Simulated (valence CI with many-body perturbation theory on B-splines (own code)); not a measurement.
## Energy levels of Ds6+

Calculated by configuration interaction combined with many-body perturbation theory (CI+MBPT): four valence electrons over a frozen Dirac-Fock core [Rn] 5f14, a basis of 9 s, 9 p, 10 d, 8 f, 5 g, 3 h, 1 i functions for each j, with the one-electron correlation potential Σ1 (screened to all orders), the two-electron term Σ2, the three-electron term Σ3, Breit, model QED; selected single and double excitations, second order for the rest, scaled by the run's own slope (own B-spline code, finite nucleus).

No measured levels were compared; by estimate terms of the open shell hold to 2 to 4 % of their energy, and close levels can change places; different configurations can be misplaced against each other by 1,000 to 8,000 cm⁻¹. Core correlation moves these levels by up to 14000 cm⁻¹, and in measured spectra 5 to 20 % of such shifts remained as error; rates that hang on mixing are uncertain with them. The start configuration was taken from a lighter ion of the sequence.

Levels 1 to 45 of 62, with energies above the lowest level, (6d3/2^4) J=0. "Leading %" is the weight of the configuration and term that name the level; weights of strongly mixed levels are sums over their largest components and can fall short. In the jj column 3d3/2^4 stands for four electrons in 3d with j = 3/2. Lifetimes count E1, E2, E3, M1 and M2 decay at the calculated energies, and are blank where another channel may lead or the interval is too uncertain; long ones can be off by a factor of two.

```
No.  Configuration  Term  J  E (cm⁻¹)  Leading %  Second component  Lifetime               Leading jj
  1            6d⁴    ³P  0       0.0         55       34 % 6d⁴ ⁵D                     6d3/2^4 (94 %)
  2            6d⁴    ⁵D  1     19919         65       34 % 6d⁴ ³P   4.43 ms     6d3/2^3 6d5/2 (95 %)
  3            6d⁴    ⁵D  2     29613         58       12 % 6d⁴ ³F   39.6 ms     6d3/2^3 6d5/2 (75 %)
  4            6d⁴    ³F  4     31512         30       22 % 6d⁴ ³H               6d3/2^3 6d5/2 (94 %)
  5            6d⁴    ⁵D  3     33619         38       25 % 6d⁴ ³F    679 ms     6d3/2^3 6d5/2 (79 %)
  6            6d⁴    ⁵D  0     48152         61       20 % 6d⁴ ³P   1.19 ms   6d3/2^2 6d5/2^2 (91 %)
  7            6d⁴    ⁵D  2     49993         32       29 % 6d⁴ ³F   2.06 ms   6d3/2^2 6d5/2^2 (80 %)
  8            6d⁴    ³H  4     51058         41       40 % 6d⁴ ⁵D   4.19 ms   6d3/2^2 6d5/2^2 (92 %)
  9            6d⁴    ³G  3     52448         44       40 % 6d⁴ ⁵D   3.67 ms   6d3/2^2 6d5/2^2 (79 %)
 10            6d⁴    ³P  1     55813         45       26 % 6d⁴ ³D   3.44 ms   6d3/2^2 6d5/2^2 (80 %)
 11            6d⁴    ³H  5     56862         69       30 % 6d⁴ ³G   6.79 ms   6d3/2^2 6d5/2^2 (98 %)
 12            6d⁴    ³H  6     60085         54       45 % 6d⁴ ¹I    2.35 s   6d3/2^2 6d5/2^2 (97 %)
 13            6d⁴    ³D  2     60916         36       30 % 6d⁴ ³P   10.6 ms   6d3/2^2 6d5/2^2 (79 %)
 14            6d⁴    ³F  3     62628         44       29 % 6d⁴ ³D   4.67 ms   6d3/2^2 6d5/2^2 (87 %)
 15            6d⁴    ³G  4     63205         59       33 % 6d⁴ ¹G   14.8 ms   6d3/2^2 6d5/2^2 (93 %)
 16            6d⁴    ³F  2     70517         42       25 % 6d⁴ ³P   1.93 ms   6d3/2^2 6d5/2^2 (71 %)
 17          6d³7s    ⁵F  1     71326         66     23 % 6d³7s ³D   5.24 ms        6d3/2^3 7s (74 %)
 18            6d⁴    ³F  4     74609         50       26 % 6d⁴ ⁵D   2.76 ms   6d3/2^2 6d5/2^2 (55 %)
 19          6d³7s    ⁵F  2     77111         38     14 % 6d³7s ³D   2.80 ms        6d3/2^3 7s (50 %)
 20            6d⁴    ³F  3     80359         43       20 % 6d⁴ ⁵D   1.19 ms     6d3/2 6d5/2^3 (89 %)
 21            6d⁴    ¹G  4     82523         37       29 % 6d⁴ ³F   1.87 ms     6d3/2 6d5/2^3 (52 %)
 22            6d⁴    ³P  2     84254         39       22 % 6d⁴ ³D   6.49 ms   6d3/2^2 6d5/2^2 (60 %)
 23            6d⁴    ³D  1     84513         65       16 % 6d⁴ ³P    993 μs     6d3/2 6d5/2^3 (82 %)
 24            6d⁴    ³G  5     84947         64       28 % 6d⁴ ³H   2.76 ms     6d3/2 6d5/2^3 (92 %)
 25            6d⁴    ¹I  6     87493         54       45 % 6d⁴ ³H   2.73 ms     6d3/2 6d5/2^3 (97 %)
 26            6d⁴    ³P  0     87823         46       42 % 6d⁴ ¹S   1.62 ms     6d3/2 6d5/2^3 (55 %)
 27            6d⁴    ³F  2     90028         52       26 % 6d⁴ ³P   1.40 ms     6d3/2 6d5/2^3 (60 %)
 28          6d³7s    ⁵F  3     91229         38       24 % 6d⁴ ¹F   1.95 ms  6d3/2^2 6d5/2 7s (47 %)
 29          6d³7s    ⁵F  3     94211         45       18 % 6d⁴ ¹F   2.04 ms  6d3/2^2 6d5/2 7s (46 %)
 30          6d³7s    ⁵F  2     97609         28     27 % 6d³7s ⁵P   1.31 ms  6d3/2^2 6d5/2 7s (68 %)
 31          6d³7s    ⁵P  1     98566         36       30 % 6d⁴ ³P   1.98 ms  6d3/2^2 6d5/2 7s (62 %)
 32          6d³7s    ⁵F  4    100580         47     23 % 6d³7s ³G   2.14 ms  6d3/2^2 6d5/2 7s (68 %)
 33            6d⁴    ³F  3    102820         62       16 % 6d⁴ ¹F   2.14 ms     6d3/2 6d5/2^3 (82 %)
 34            6d⁴    ³P  1    103410         45     22 % 6d³7s ⁵P   1.09 ms     6d3/2 6d5/2^3 (48 %)
 35            6d⁴    ¹G  4    104270         43       14 % 6d⁴ ³F   1.85 ms     6d3/2 6d5/2^3 (57 %)
 36            6d⁴    ¹S  0    104750         53       30 % 6d⁴ ³P   3.93 ms   6d3/2^2 6d5/2^2 (49 %)
 37            6d⁴    ¹D  2    105140         37       16 % 6d⁴ ³F   1.31 ms     6d3/2 6d5/2^3 (40 %)
 38          6d³7s    ³G  5    105500         40     30 % 6d³7s ⁵F   1.83 ms  6d3/2^2 6d5/2 7s (80 %)
 39          6d³7s    ³F  2    109600         43       16 % 6d⁴ ³P    828 μs  6d3/2^2 6d5/2 7s (56 %)
 40          6d³7s    ³G  3    111810         52     23 % 6d³7s ³F   1.37 ms  6d3/2^2 6d5/2 7s (78 %)
 41          6d³7s    ³H  4    112960         42       14 % 6d⁴ ¹G   1.41 ms  6d3/2^2 6d5/2 7s (64 %)
 42          6d³7s    ¹P  1    114170         28     18 % 6d³7s ³D    805 μs  6d3/2^2 6d5/2 7s (60 %)
 43            6d⁴    ³F  4    115200         45       20 % 6d⁴ ¹G    842 μs           6d5/2^4 (84 %)
 44          6d³7s    ³P  0    116360         77       10 % 6d⁴ ¹S   1.01 ms  6d3/2^2 6d5/2 7s (70 %)
 45          6d³7s    ⁵P  3    117740         69     15 % 6d³7s ³D    948 μs  6d3/2^2 6d5/2 7s (57 %)
```

The ionisation energy to 6d³ ⁴F3/2 of the next ion comes out as 83.784 eV. All 62 levels together are meant to be complete up to 152530 cm⁻¹.

Cost: the calculation behind this needed 5.3 min on one thread of Intel Xeon at 2.3 GHz. The host was shared, so the time is rough.
